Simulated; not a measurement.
Consider the formal hydrolysis of a C–O bond: `[SiH3]O[CH2][AlH][Cl]` + H₂O → `O[CH2][AlH][Cl]` + `O[SiH3]`.

Program: an electronic-structure code. Geometries: PBE0-D4/def2-TZVP. ΔE: electronic, gas phase. CCSD(T)/CBS adds triple-zeta CCSD(T) − MP2 to the extrapolated MP2 energy (def2 sets, frozen cores). This one scheme is used for every species. One conformer a species, not always the lowest.

```csv
species,CCSD(T)/CBS(def2) energy (Eh)
`[SiH3]O[CH2][AlH][Cl]`,-1107.78882
H₂O,-76.37941
`O[CH2][AlH][Cl]`,-817.47197
`O[SiH3]`,-366.69042
```

**Question.** Work out ΔE.

**Answer.** ΔE = (-817.47197) + (-366.69042) − (-1107.78882) − (-76.37941) = 0.00584 Eh = +15.3 kJ/mol.

Largest T1 diagnostic among the species: 0.011.

In def2-TZVPP, CCSD(T) changes the Hartree–Fock value by +19.2 kJ/mol (the triples alone add +3.1 kJ/mol) and MP2 changes it by +20.0 kJ/mol. The D4 term adds +10.2 kJ/mol with B3LYP and +5.8 kJ/mol with PBE0; it sums over pairs of atoms, weighted by their polarisabilities, and B3LYP, whose exchange is more repulsive, gets the larger term.

B3LYP here is the variant with VWN-RPA as its local correlation; programs differ in this.

Wall times of runs on species here (3 to 11 atoms): PBE0-D4/def2-TZVPP single point (4 runs), 0.2 to 3.3 s each; PBE0-D4/def2-TZVP relaxation (4 runs), 0.8 to 46 s each. They ran on 2 to 4 threads of Arm Neoverse V2 or Intel Xeon at 2.6 GHz (where recorded). Some hosts were shared, and the program was a development build.
